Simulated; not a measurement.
Q: These are the eigenvalues of the occupied orbitals of an atom or ion with whole-number occupations (eV). Calculated with a radial shooting solver on a logarithmic mesh with Libxc functionals: Dirac Kohn-Sham, AM05, spin-unpolarised, spherical densities, point nucleus.

1s1/2: -135368.1
2s1/2: -25911.85
2p1/2: -25026.20
2p3/2: -19759.04
3s1/2: -6673.411
3p1/2: -6272.868
3p3/2: -5039.039
3d3/2: -4424.727
3d5/2: -4184.248
4s1/2: -1764.211
4p1/2: -1580.989
4p3/2: -1248.908
4d3/2: -963.5776
4d5/2: -904.0636
4f5/2: -527.7782
4f7/2: -511.4641
5s1/2: -406.5167
5p1/2: -332.0722
5p3/2: -247.3005
5d3/2: -139.5105
5d5/2: -126.9504
6s1/2: -62.6148
6p1/2: -40.8231
6p3/2: -27.8328
5f5/2: -11.2912
5f7/2: -9.6783
7s1/2: -9.3091

Which element is it, and in what charge state? The configuration may be excited. Open shells, if any, fill j = l - 1/2 first.

A: Z = 98, californium, charge +1: Cf+ in [Rn] 5f10 7s1. The list shows which subshells hold electrons but not how many an open one holds; the 1s level, -4974.7 hartree, gives Z - s = 99.7 by -(Z - s)^2/2, which with screening and relativity narrows Z to a few neighbours, and the depths of the outer levels then fix element, charge and occupations together.

The calculation behind this needed 0.3 s on one thread of Intel Xeon Platinum 8488C. The host was shared with other jobs.
